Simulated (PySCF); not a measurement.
Intended: BCl₂, charge +1, singlet, geometry from GFN2-xTB (a state made from the parent by changing its charge), PySCF with CCSD/STO-3G.

PySCF was given this input:
```python
from pyscf import gto, scf, cc

mol = gto.Mole()
mol.atom = '''
    Cl   -0.00000000   -0.00000000   -1.57152695
    B     0.00000000    0.00000000    0.00000000
    Cl    0.00000000    0.00000000    1.57152695
'''
mol.basis = 'stto-3g'
mol.charge = 1
mol.verbose = 4
mol.build()

mf = scf.RHF(mol)
mf.kernel()

mycc = cc.CCSD(mf)
mycc.kernel()
print('E(CCSD) = %.10f' % mycc.e_tot)
mf.analyze()
```

What the program printed (banner, timings and long lists left out):

```
Traceback (most recent call last):
  File "site-packages/pyscf/gto/basis/__init__.py", line 695, in load
  File "site-packages/basis_set_exchange/api.py", line 213, in get_basis
  File "site-packages/basis_set_exchange/api.py", line 84, in _get_basis_metadata
KeyError: 'Basis set stto-3g does not exist'

During handling of the above exception, another exception occurred:

Traceback (most recent call last):
  File "input.py", line 12, in <module>
  File "site-packages/pyscf/gto/mole.py", line 2563, in build
  File "site-packages/pyscf/gto/mole.py", line 458, in format_basis
  File "site-packages/pyscf/gto/mole.py", line 493, in converter
  File "site-packages/pyscf/gto/mole.py", line 486, in load
  File "site-packages/pyscf/gto/basis/__init__.py", line 698, in load
pyscf.lib.exceptions.BasisNotFoundError: stto-3g
```

Q: What went wrong, and how is it mended?

A: The basis name is misspelt as stto-3g. The program stops before any SCF cycle: `pyscf.lib.exceptions.BasisNotFoundError: stto-3g`. Mend: type STO-3G.
```diff
 '''
-mol.basis = 'stto-3g'
+mol.basis = 'sto-3g'
 mol.charge = 1
```
The mended run converges to -933.35355 Eh.
